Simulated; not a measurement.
Er, 68 electrons, occupied as [Kr] 4d10 4f12 5s2 5p5 6s2 6p1 (not the ground configuration). All-electron calculation, scalar-relativistic Kohn-Sham, LDA (Slater exchange, Perdew-Zunger correlation), spin-polarised, spherical densities, point nucleus; open shells are filled with parallel spins first (spin-orbit coupling, left out, can overturn this in heavy ions). Program: a radial shooting solver on a logarithmic mesh with Libxc functionals.

Normalised radial functions P(r) = r R(r), r in bohr:

| r | 6s up |
|---|---|
| 0.000869 | 0.0145 |
| 0.001187 | 0.0185 |
| 0.001635 | 0.0236 |
| 0.002251 | 0.0297 |
| 0.003076 | 0.0364 |
| 0.004236 | 0.0437 |
| 0.005833 | 0.0503 |
| 0.007969 | 0.0543 |
| 0.01097 | 0.0528 |
| 0.01499 | 0.0424 |
| 0.02065 | 0.0187 |
| 0.02843 | -0.0183 |
| 0.03884 | -0.0593 |
| 0.05349 | -0.0855 |
| 0.07308 | -0.0672 |
| 0.1006 | 0.0096 |
| 0.1386 | 0.1026 |
| 0.1893 | 0.1126 |
| 0.2607 | -0.0159 |
| 0.3591 | -0.1663 |
| 0.4906 | -0.1258 |
| 0.6756 | 0.1175 |
| 0.9229 | 0.2915 |
| 1.271 | 0.1668 |
| 1.75 | -0.2030 |
| 2.391 | -0.5246 |
| 3.293 | -0.5991 |
| 4.535 | -0.4268 |
| 6.195 | -0.1962 |
| 8.532 | -0.0514 |
| 11.66 | -0.0072 |
| 16.05 | -0.0004 |

6s up: eigenvalue -6.102 eV, 5 radial nodes at r = 0.0246, 0.0975, 0.253, 0.588, 1.49 bohr, <r> = 3.54 bohr, 90 % of the charge inside 5.20 bohr.

Timing: the calculation behind this needed 0.48 s of wall time on one thread (processor not recorded).
